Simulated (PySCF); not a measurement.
# CH8B3N3OZn

CH8B3N3OZn is a molecule, neutral, singlet. The structure, one conformer, was relaxed in the gas phase by PBE0-D3(BJ)/def2-SVP. No frequency run checks that it is a minimum.

SMILES: [CH3][Zn][O]B1NBNBN1

```tsv
atom	x (Å)	y (Å)	z (Å)
N1	0.353	0.171	-1.077
B2	0.035	0.304	-2.456
N3	-1.325	0.124	-2.849
B4	-2.355	-0.180	-1.903
N5	-1.984	-0.299	-0.541
B6	-0.633	-0.132	-0.058
O7	-0.356	-0.261	1.260
Zn8	1.040	-0.114	2.355
C9	2.474	0.019	3.629
H10	1.318	0.298	-0.801
H11	0.893	0.561	-3.273
H12	-1.568	0.213	-3.825
H13	-3.504	-0.329	-2.261
H14	-2.691	-0.513	0.150
H15	3.385	0.420	3.159
H16	2.715	-0.969	4.051
H17	2.197	0.687	4.460
```

Shieldings: GIAO PBE0/pcSseg-1. Shifts are against computed references at the same level: C TMS (σ 184.4 ppm), H TMS (σ 31.27 ppm). Core levels by delta-SCF with SCAN, pcX-2 on the ionised atom and pcseg-1 elsewhere, spin-free X2C; from the vacuum level, for chosen atoms.

Give the NMR and core-level values of the distinct atoms.


```tsv
atoms	bonded to	σ (ppm)	δ (ppm)	core level (eV)
N1	2 B + 1 H	136.5	-	1s 404.09
B2	2 N + 1 H	72.3	-	1s 195.28
N3	2 B + 1 H	128.3	-	-
B4	2 N + 1 H	72.3	-	-
N5	2 B + 1 H	138.4	-	1s 403.90
B6	2 N + 1 O	79.6	-	1s 196.07
O7	1 B + 1 Zn	223.7	-	1s 536.67
Zn8	1 C + 1 O	1655.2	-	-
C9	1 Zn + 3 H	204.0	-19.6	-
H10	1 N	27.52	3.74	-
H11	1 B	26.64	4.62	-
H12	1 N	26.28	4.98	-
H13	1 B	26.61	4.66	-
H14	1 N	26.78	4.48	-
H15 H16 H17	1 C	31.37	-0.10	-
```

Values are those of this one static structure, with the three H of a rotating XH3 group averaged; atoms that internal rotation interchanges would show their mean in an NMR spectrum.

The core-hole state of B2 is spin-contaminated (⟨S²⟩ 0.81 against 0.75 for a pure doublet), so that value and differences from it are less sure.

By CAM-B3LYP/def2-SVPD (TDDFT singlets, Tamm-Dancoff triplets, ionisation by delta-SCF), where does absorption start, and what does vertical ionisation take?

The first singlet with intensity lies at 6.70 eV (f 0.003); what lies below it is dark. The lowest singlet lies at 6.14 eV (f 0.000), the strongest of the first 6 at 7.04 eV (f 0.165), the lowest triplet at 6.01 eV; vertical ionisation takes 9.30 eV.
